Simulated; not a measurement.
Reactions of BClH5NSi2 (`BN1[SiH2][SiH]1Cl`).

Isolated molecules relaxed with PBE0-D4/def2-TZVP; ΔE leaves out vibrations. CCSD(T)/CBS adds triple-zeta CCSD(T) − MP2 to the extrapolated MP2 energy (def2 sets, frozen cores). This one scheme is used for every species. DFT in def2-TZVPP. One conformer a species, not always the lowest.

```csv
reaction,CCSD/CBS(def2) (eV),PBE-D4 (eV)
`BN1[SiH2][SiH]1Cl` + `BO` → `BOB` + `Cl[SiH]1N[SiH2]1`,0.04,0.19
`BN1[SiH2][SiH]1Cl` + `C=C(O)[SiH3]` → `BOC(=C)[SiH3]` + `Cl[SiH]1N[SiH2]1`,-0.28,-0.22
`BN1[SiH2][SiH]1Cl` + `N=C([SiH3])S` → `BSC(=N)[SiH3]` + `Cl[SiH]1N[SiH2]1`,0.20,0.15
`BN1[SiH2][SiH]1Cl` + `C=CN[SiH3]` → `BN([SiH3])C=C` + `Cl[SiH]1N[SiH2]1`,-0.21,-0.17
`BN1[SiH2][SiH]1Cl` + `C=C=N` → `BN=C=C` + `Cl[SiH]1N[SiH2]1`,-0.07,-0.20
```

**Question.** Give the CCSD(T)/CBS values in the same order. (An estimate is asked.)

**Answer.** The calculation gave: 0.07, -0.28, 0.18, -0.23, -0.08 eV.

Largest T1 diagnostic: 0.017, for `BN=C=C`.

Wall times of runs on species here: PBE0-D4/def2-TZVP vibrational analysis (10 runs), 13 s to 2.4 min each. They ran on 2 to 4 threads of various AMD EPYC, Arm Neoverse and Intel Xeon processors (where recorded), plus one NVIDIA H100 GPU for 2 of the runs. Some shared hosts and GPUs; development build.
